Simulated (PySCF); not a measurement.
**Gas-phase XPS of B(CNMe)Cl3, computed**

B(CNMe)Cl3, C2H3BCl3N.
Cartesian coordinates in Å at the PBE0-D3(BJ)/def2-SVP level; atoms count from 1:
```
atom  x, y, z in Å
B1    -0.0661   -0.0118   -2.0762
C2     0.0070   -0.0033   -0.4650
N3     0.0537   -0.0012    0.6890
C4     0.0939   -0.0030    2.0954
H5    -0.9314   -0.0385    2.4894
H6     0.5924    0.9101    2.4493
H7     0.6508   -0.8838    2.4442
Cl8    1.6778   -0.0112   -2.6318
Cl9   -0.9811    1.5172   -2.5045
Cl10  -0.9723   -1.5512   -2.4856
```

Method: PySCF 2.14.0, delta-SCF UKS SCAN, pcX-2 on the ionised atom, pcseg-1 elsewhere, spin-free X2C. Vertical ΔSCF values, vacuum level as zero.

What binding energy does each computed site have?

```csv
atom(s),environment,level,binding energy (eV),2p1/2 (eV),above the level's lowest (eV),count
B1,boron bonded to C and 3 Cl,B 1s,198.51,–,0.00,1
C2,carbon bonded to B and N,C 1s,294.09,–,0.00,1
N3,nitrogen bonded to 2 C,N 1s,408.03,–,0.00,1
C4,carbon bonded to N and 3 H,C 1s,294.51,–,+0.42,1
Cl8/Cl9/Cl10,chlorine bonded to B,Cl 2p3/2,205.29,206.94,0.00,3
Cl8/Cl9/Cl10,chlorine bonded to B,Cl 1s,2827.88,–,0.00,3
```

The listed C 1s values span 0.42 eV, from C2 (bonded to N and B) to C4 (bonded to N and 3 H).

What is the longest wavelength that can ionise Cl 2p3/2 of Cl8/Cl9/Cl10 vertically?

λ = hc/E = 12398.42 eV Å / 205.29 eV = 60.395 Å.

One atom of each set of topologically equivalent atoms was ionised and stands for the set; in this conformer not all members are related by symmetry, and their own values weren't computed. The 2p values aren't plain energy differences: one relaxed spin-free 2p hole is combined with a matrix within the shell (ground-state 2p orbital-energy differences and spin–orbit coupling). 2p3/2, the mean of its two sublevels, lies a third of the splitting below the shell's mean and 2p1/2 two thirds above it; the statistical areas are 2:1. 2p1/2 minus 2p3/2 (ligand field included): Cl 1.65 eV. Geometry: PBE0-D3(BJ)/def2-SVP; no solvent, vibrations or thermal averaging.

Hardware: AMD EPYC, one thread, no GPU, shared host with 64 logical CPUs at a one-minute load of 56. Cost: 87 s of wall time, 0.56 GiB resident at most.
